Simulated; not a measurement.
Reactions of `[SiH3][O][Mg][N]([SiH3])[SiH3]`.

Program: an electronic-structure code. Geometries: PBE0-D4/def2-TZVP. ΔE: electronic, gas phase. CCSD(T)/CBS is the MP2 limit (def2-TZVPP, def2-QZVPP) plus CCSD(T) − MP2 in def2-TZVPP, frozen cores. This one scheme is used for every species. Functionals use def2-TZVPP. B3LYP here is the variant with VWN-RPA as its local correlation; programs differ in this. For Mg, Se outer-core shells are correlated without core-valence functions, which leaves a few kJ/mol of doubt a bond. Scalar relativity is left out up to krypton. Each species was taken in one conformer, which may not be the lowest.

| reaction | PBE-D4 (kJ/mol) | ωB97X-V (kJ/mol) | B2PLYP (kJ/mol) | B3LYP-D4 (kJ/mol) |
| --- | --- | --- | --- | --- |
| `[SiH3][O][Mg][N]([SiH3])[SiH3]` → `[OH][Mg][N]([SiH3])[SiH3]` + `[SiH2]` | 346 | 364 | 355 | 352 |
| `[SiH3][O][Mg][N]([SiH3])[SiH3]` + `[SiH3]C[SeH]` → `[SiH3]C[Se][SiH3]` + `[OH][Mg][N]([SiH3])[SiH3]` | 47 | 63 | 69 | 62 |
| `[SiH3][O][Mg][N]([SiH3])[SiH3]` + HCl → `[SiH3][N]([SiH3])[Mg][Cl]` + silanol | -48 | -48 | -45 | -45 |
| `[SiH3][O][Mg][N]([SiH3])[SiH3]` + `CC(F)[SiH3]` → `CC(F)[SiH2][SiH3]` + `[OH][Mg][N]([SiH3])[SiH3]` | 92 | 114 | 124 | 116 |
| `[SiH3][O][Mg][N]([SiH3])[SiH3]` + `N=C(N)O` → `N/C(O)=N\[SiH3]` + `[OH][Mg][N]([SiH3])[SiH3]` | 44 | 52 | 56 | 51 |
| `[SiH3][O][Mg][N]([SiH3])[SiH3]` + `[SiH3]N[SiH3]` → `[SiH3][N]([SiH3])[Mg][N]([SiH3])[SiH3]` + silanol | 49 | 61 | 67 | 62 |
| `[SiH3][O][Mg][N]([SiH3])[SiH3]` + `C[S][Mg][OH]` → `C[S][Mg][O][SiH3]` + `[OH][Mg][N]([SiH3])[SiH3]` | 0 | 0 | -1 | 0 |
| `[SiH3][O][Mg][N]([SiH3])[SiH3]` + H₂O → `[OH][Mg][N]([SiH3])[SiH3]` + silanol | 33 | 33 | 34 | 35 |
| `[SiH3][O][Mg][N]([SiH3])[SiH3]` + NH₃ → `[NH2][Mg][O][SiH3]` + `[SiH3]N[SiH3]` | 38 | 34 | 33 | 35 |
| `[SiH3][O][Mg][N]([SiH3])[SiH3]` + CH₄ → `[CH3][Mg][O][SiH3]` + `[SiH3]N[SiH3]` | 101 | 105 | 106 | 106 |

Q: Give the CCSD(T)/CBS values in the same order. (Estimate.)

A: The calculation gave: 361, 65, -38, 122, 59, 54, 1, 43, 45, 113 kJ/mol.

Largest T1 diagnostic: 0.014, for `[SiH2]`.

Wall times of runs on species here (2 to 19 atoms): PBE-D4/def2-TZVPP single point (21 runs), 0.25 to 10 s each on 2 to 4 threads, plus one NVIDIA H100 GPU for 2 of the runs; PBE0-D4/def2-TZVP vibrational analysis (17 runs), 0.8 s to 3.2 min each on 2 to 4 threads, plus one NVIDIA H100 GPU for 2 of the runs. They ran on various AMD EPYC, Arm Neoverse and Intel Xeon processors (where recorded). Some hosts and some GPUs were shared, and the program was a development build.
